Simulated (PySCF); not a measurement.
Order these species by their calculated properties.

All species are isolated and taken at one optimised geometry, non-relativistic unless stated. Electronic properties by PySCF.

The conformers computed, where there is a choice (atom-mapped SMILES and torsion angles):
- `[CH3:1][CH:2]([CH3:3])[CH:4]([F:5])[F:6]`: C1–C2–C4–F5 -56°
- `[CH3:1][C:2]#[C:3][Si@:4]([NH2:5])([PH2:6])[SiH2:7][NH:8][CH3:9]`: C3–Si4–Si7–N8 129°, Si4–Si7–N8–C9 50°, H–N5–Si4–C3 66°, H–N5–Si4–C3 -74°, H–P6–Si4–C3 14°, H–P6–Si4–C3 -79°
- `[CH3:1][c:2]1[cH:3][n:4][cH:5][p:6][c:7]1[N:8]([CH3:9])[CH3:10]`: P6–C7–N8–C9 15°
- `[CH2:1]=[CH:2][C@@H:3]([CH3:4])[C:5]([CH3:6])([CH3:7])[C:8](=[O:9])[F:10]`: C1–C2–C3–C4 131°, C2–C3–C5–C6 -57°, C3–C5–C8–O9 125°
- `[CH3:1][CH2:2][C@@H:3]([CH3:4])[C@H:5]1[CH:6]=[C:7]([F:8])[O:9][CH2:10]1`: C1–C2–C3–C4 71°, C2–C3–C5–C6 -46°
- `[CH3:1][CH2:2][C@@:3]([F:4])([C:5](=[O:6])[Cl:7])[C@H:8]([CH3:9])[F:10]`: C1–C2–C3–F4 -61°, C2–C3–C5–O6 67°, C2–C3–C8–C9 169°
- `[CH3:1][CH2:2][CH2:3][CH:4]([F:5])[F:6]`: C1–C2–C3–C4 180°, C2–C3–C4–F5 64°
- `[N:1]#[C:2][c:3]1[nH+:4][cH:5][nH:6][c:7]1[CH:8]([F:9])[F:10]`: N6–C7–C8–F9 84°
- `[CH3:1][CH2:2][O:3][CH2:4][C:5]1=[CH:6][C@@:7]([CH3:8])([F:9])[CH2:10]1`: C1–C2–O3–C4 -179°, C2–O3–C4–C5 68°, O3–C4–C5–C6 -126°

The conformers of `[SiH3][Si]1([SiH3])O[SiH2]OC[SiH2]1`, `C[SiH2][C@H](C#N)CN[SiH2]P` and `CC[Si@@H](C#N)CN[SiH2]P` aren't listed.

Problem. Rank by HOMO–LUMO gap, lowest first (PBE0/pcSseg-1 at GFN2-xTB geometries).
A. `[SiH3][Si]1([SiH3])O[SiH2]OC[SiH2]1`
B. `CC#C[Si@](N)(P)[SiH2]NC`
C. `CC(C)C(F)F`
D. `CC1=CN=CP=C1N(C)C`
E. `N#C[Si@H](CC)CN[SiH2]P`
F. `N#C[C@@H]([SiH2]C)CN[SiH2]P`

Solution. D (4.92 eV), B (6.04 eV), A (6.17 eV), E (6.73 eV), F (7.27 eV), C (10.54 eV).

Problem. Rank by dipole moment, lowest first (PBE0/pcSseg-1 at GFN2-xTB geometries).
A. `CC(C)C(F)F`
B. `C=C[C@@H](C)C(C)(C)C(=O)F`
C. `c1ncc(c(N(C)C)p1)C`
D. `CC[C@@H](C)[C@H]1C=C(F)OC1`
E. `[C@@](C(=O)Cl)(F)([C@H](C)F)CC`

Solution. E (0.72 D), A (2.17 D), D (2.51 D), B (3.08 D), C (3.80 D).

Problem. Rank by HOMO energy, highest first (PBE0/pcSseg-1 at GFN2-xTB geometries).
A. `[SiH3][Si]1([SiH3])O[SiH2]OC[SiH2]1`
B. `FC(F)CCC`
C. `N(C[Si@@H](CC)C#N)[SiH2]P`
D. `CC#C[Si@](N)(P)[SiH2]NC`
E. `FC(c1c(C#N)[nH+]c[nH]1)F`
F. `CC[C@@H](C)[C@H]1C=C(F)OC1`

Solution. F (-6.32 eV), D (-6.53 eV), C (-6.94 eV), A (-7.56 eV), B (-9.26 eV), E (-13.30 eV).

Problem. Give the two extremes of that set in hartree.

Solution. `N#Cc1[nH+]c[nH]c1C(F)F`: -0.489 Eh; `CC[C@@H](C)[C@H]1C=C(F)OC1`: -0.232 Eh.

Problem. Rank by smallest rotational constant, lowest first (GFN2-xTB).
A. `FC(c1c([nH+]c[nH]1)C#N)F`
B. `C(#CC)[Si@@](P)(N)[SiH2]NC`
C. `CC(C)C(F)F`
D. `CCOCC1=C[C@@](C)(F)C1`

Solution. B (0.475 GHz), D (0.582 GHz), A (0.788 GHz), C (2.391 GHz).

Time and hardware: 12 timed runs behind this (PBE0/pcSseg-1 NMR shielding; inputs of 14 to 23 atoms) took 13 s to 3.3 min of wall time each (median 69 s), on one thread of various Arm Neoverse and Intel Xeon processors (where recorded). Some hosts were shared with other jobs, which can slow a run.
